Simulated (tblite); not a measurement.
C4H14N2SSi2.
Atom-mapped SMILES: `[CH3:1][NH:2][Si@@H:3]1[CH2:4][CH2:5][Si@@H:6]([SH:7])[NH:8][CH2:9]1` (hydrogens: H10, H11, H12 on C1; H13 on N2; H14 on Si3; H15, H16 on C4; H17, H18 on C5; H19 on Si6; H20 on S7; H21 on N8; H22, H23 on C9)

Structure used (GFN2-xTB), in Å, numbered top down from 1:
```
atom  x, y, z in Å
C1     3.4184    0.5771   -0.1700
N2     2.3425   -0.3653   -0.3735
Si3    0.8572   -0.2922    0.4920
C4    -0.2425   -1.6579   -0.2204
C5    -1.6863   -1.4670    0.2303
Si6   -2.3389    0.2087   -0.3538
S7    -4.3164    0.6253    0.4022
N8    -1.3352    1.4283    0.3024
C9     0.1080    1.4266    0.1381
H10    2.9927    1.5662   -0.0247
H11    4.0664    0.5988   -1.0474
H12    4.0280    0.3343    0.7064
H13    2.7018   -1.2851   -0.5810
H14    0.9353   -0.4478    1.9621
H15   -0.2044   -1.6466   -1.3105
H16    0.1153   -2.6409    0.0924
H17   -2.3122   -2.2736   -0.1586
H18   -1.7312   -1.5376    1.3191
H19   -2.5563    0.1985   -1.8055
H20   -4.0432    0.3994    1.6760
H21   -1.7161    2.3651    0.3284
H22    0.3837    1.7486   -0.8746
H23    0.5287    2.1639    0.8264
```

Computed with GFN2-xTB (tblite): harmonic, unscaled wavenumbers at the GFN2-xTB geometry, gas phase. The method is semi-empirical: single wavenumbers can be off by several per cent or more. Modes of hydrogen on silicon and sulfur can be 10 to 20 % off. One conformer, not necessarily the lowest.

Harmonic wavenumbers (cm⁻¹): 38.6, 77.8, 89.2, 110.6, 125.6, 142.3, 158.2, 170.0, 196.0, 234.3, 260.0, 310.3, 338.2, 400.3, 513.8, 533.3, 547.3, 633.9, 642.1, 655.9, 656.7, 665.9, 709.2, 744.7, 754.9, 784.7, 797.2, 828.1, 840.4, 864.8, 1063.7, 1070.2, 1074.2, 1109.4, 1151.7, 1158.9, 1160.4, 1192.5, 1218.2, 1285.6, 1307.1, 1360.4, 1362.4, 1419.3, 1480.6, 1485.1, 1491.7, 1495.7, 1502.6, 2118.0, 2210.1, 2485.3, 2869.9, 2918.6, 2947.9, 2951.2, 2956.0, 2972.0, 2981.4, 2982.4, 3042.7, 3399.3, 3441.8.

A = 2562, B = 478.2, C = 425.9 MHz; mass 178.042 u (most abundant isotopes); point group C1, symmetry number 1.

Q: What is the zero-point energy?

A: ½Σν̃ = 39245 cm⁻¹ = 112.21 kcal/mol.

Q: Entropy at 350 K, 1 bar (ideal gas, RRHO, classical rotation)?

A: Translation 42.26, rotation 31.28, vibration 49.57: S = 123.1 cal/(mol K).

Q: And Cp and H(350 K) − H(0)?

A: Cp = 56.73 cal/(mol K), of which vibrations give 48.79 (their classical limit is 63 R = 125.2); H(350 K) − H(0) = 11.76 kcal/mol without the zero-point energy, 8.98 from vibrations.

Q: What must be added to the electronic energy to get the Gibbs energy at 350 K and 1 bar?

A: ZPE + [H(350 K) − H(0)] − T·S = 112.21 + 11.76 − 43.09 = 80.88 kcal/mol.

Q: How do the functions run with temperature in this model?

A: 
| T (K) | S (cal/(mol K)) | Cp (cal/(mol K)) | H − H(0) (kcal/mol) | G − H(0) (kcal/mol) | ln q(vib) |
| --- | --- | --- | --- | --- | --- |
| 50 | 62.4 | 15.7 | 0.54 | -2.58 | 0.70 |
| 100 | 76.1 | 24.4 | 1.56 | -6.05 | 2.46 |
| 298.15 | 114.5 | 50.4 | 8.98 | -25.16 | 10.10 |
| 373.15 | 126.8 | 59.4 | 13.11 | -34.22 | 12.88 |
| 500 | 146.1 | 72.2 | 21.49 | -51.54 | 17.44 |
| 750 | 178.9 | 89.8 | 41.91 | -92.30 | 25.87 |
| 1000 | 206.5 | 101.4 | 65.91 | -140.57 | 33.53 |

q(vib) and H(0) count from the zero-point level.

Hindered rotation and anharmonicity are outside this model. Other conformers, if any are populated, would add a mixing term that is left out. The structure is chiral; the term R ln 2 for an equal mix with its mirror image is left out.

Cost: the GFN2-xTB harmonic vibrations run behind this (23 atoms in its input) needed 2.6 s of wall time on one thread of Arm Neoverse N1. The host was shared with other jobs.
